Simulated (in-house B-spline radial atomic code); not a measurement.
Radial electron density of Ac²⁺, [Rn] 7s1. Computed with an all-electron radial atomic-structure program (B-spline basis): Dirac-Kohn-Sham wB97X, spherical fractional occupations, exact exchange averaged over the configuration, Fermi nucleus of rms radius 5.66974 fm.

Columns: r (bohr), 4πr²n(r) (electrons per bohr), bar.

```
0.000358    4.395 #
0.000453    6.247 ##
0.000571    8.763 ##
0.000722    12.25 ###
0.000911    16.94 ####
 0.00115    23.19 ######
 0.00145    31.34 ########
 0.00183    41.77 ###########
 0.00232    54.94 ##############
 0.00293    70.32 ##################
 0.00369    87.26 #######################
 0.00467      105 ###########################
 0.00589    120.6 ###############################
 0.00744    131.7 ##################################
  0.0094    135.7 ###################################
  0.0119    131.9 ##################################
   0.015      124 ################################
  0.0189    119.3 ###############################
  0.0239      126 #################################
  0.0302    145.6 ######################################
  0.0381    166.1 ###########################################
  0.0481    169.2 ############################################
  0.0607    151.6 #######################################
  0.0767    137.1 ####################################
  0.0969    148.9 #######################################
   0.122    164.5 ###########################################
   0.154    143.6 #####################################
   0.195      105 ###########################
   0.246    103.2 ###########################
   0.311    116.3 ##############################
   0.393    92.21 ########################
   0.496    53.45 ##############
   0.626    37.43 ##########
   0.791    31.55 ########
   0.999    20.85 #####
    1.26    12.19 ###
    1.59    8.204 ##
    2.01    5.114 #
    2.54    2.403 #
    3.21   0.9724 
    4.05   0.4228 
    5.11   0.1499 
    6.46  0.02755 
    8.16 0.002186 
    10.3 6.33e-05 
      13 5.84e-07
```

On this grid the curve has 4 maxima, near 0.0094, 0.0481, 0.122, 0.311 bohr.

The 6p3/2 radial function P(r) = rR(r), positive near the nucleus, with its small component Q(r) (sign convention: Q ≈ (P' + κP/r)/2c):

| r (bohr) | P | Q |
| --- | --- | --- |
| 0.000911 | 0.000856 | -0.0001405 |
| 0.00145 | 0.002013 | -0.0003358 |
| 0.00232 | 0.004707 | -0.0007916 |
| 0.00369 | 0.01063 | -0.0018 |
| 0.00589 | 0.02326 | -0.003976 |
| 0.0094 | 0.04776 | -0.008309 |
| 0.015 | 0.08822 | -0.0159 |
| 0.0239 | 0.1351 | -0.02629 |
| 0.0381 | 0.1416 | -0.03397 |
| 0.0607 | 0.02774 | -0.02657 |
| 0.0969 | -0.172 | 0.0009484 |
| 0.154 | -0.1268 | 0.01988 |
| 0.246 | 0.2412 | 0.001516 |
| 0.393 | 0.09544 | -0.01296 |
| 0.626 | -0.4323 | 0.00295 |
| 0.999 | 0.04088 | 0.007075 |
| 1.59 | 0.7985 | -0.002135 |
| 2.54 | 0.5965 | -0.003331 |
| 4.05 | 0.1375 | -0.0008029 |
| 6.46 | 0.007457 | -4.269e-05 |

Run time: the calculation behind this took 25 s of wall time on one thread (processor not recorded).
